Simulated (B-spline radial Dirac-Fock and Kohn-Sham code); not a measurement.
## Atomic radium: differential elastic cross section for positrons at 57.7 keV

Method: relativistic (Dirac) partial waves in the static field of the Dirac-Fock atom, without polarisation or absorption potentials. Computed with a radial atomic solver.

Input of the calculation (task.json; shells as n, l, electrons):

```json
{"items": [{
  "Z": 88,
  "q": 0,
  "cfg": [[1, 0, 2], [2, 0, 2], [2, 1, 6], [3, 0, 2], [3, 1, 6], [3, 2, 10], [4, 0, 2], [4, 1, 6], [4, 2, 10], [4, 3, 14], [5, 0, 2], [5, 1, 6], [5, 2, 10], [6, 0, 2], [6, 1, 6], [7, 0, 2]],
  "A": 226,
  "rrms": 5.7211,
  "do": "elastic",
  "energies": [[57700.0, 1]],
  "theta": [5, 10, 15, 20, 25, 30, 35, 40, 45, 50, 55, 60, 65, 70, 75, 80, 85, 90, 95, 100, 105, 110, 115, 120, 125, 130, 135, 140, 145, 150, 155, 160, 165, 170, 175]
}]}
```

Launch: `python xray2_run.py task.json out`

```tsv
θ (°)	dσ/dΩ (a₀²/sr)	Sherman function
5	5.17	0.000
10	0.578	0.001
15	0.154	0.001
20	0.0579	0.002
25	0.0263	0.003
30	0.0138	0.003
35	0.00798	0.004
40	0.00498	0.005
45	0.00328	0.006
50	0.00226	0.006
55	0.00162	0.007
60	0.00119	0.008
65	0.000902	0.008
70	0.000700	0.009
75	0.000555	0.009
80	0.000448	0.009
85	0.000369	0.010
90	0.000308	0.010
95	0.000261	0.010
100	0.000224	0.010
105	0.000195	0.010
110	0.000172	0.010
115	0.000153	0.009
120	0.000138	0.009
125	0.000125	0.008
130	0.000115	0.008
135	0.000107	0.007
140	9.96e-05	0.007
145	9.38e-05	0.006
150	8.92e-05	0.005
155	8.54e-05	0.004
160	8.25e-05	0.004
165	8.03e-05	0.003
170	7.88e-05	0.002
175	7.79e-05	0.001
```

The total elastic cross section is 1.48 a₀², the first transport cross section 0.00918 a₀² and the second, weighted with (3/2) sin²θ, 0.0220 a₀². The mean deflection is ⟨1 − cos θ⟩ = 0.00619, and 0.066 % of the collisions scatter beyond 90°.

Phase shifts modulo π (rad) for κ = −1 to −5: -0.858, 0.018, 0.549, 0.915, 1.189.
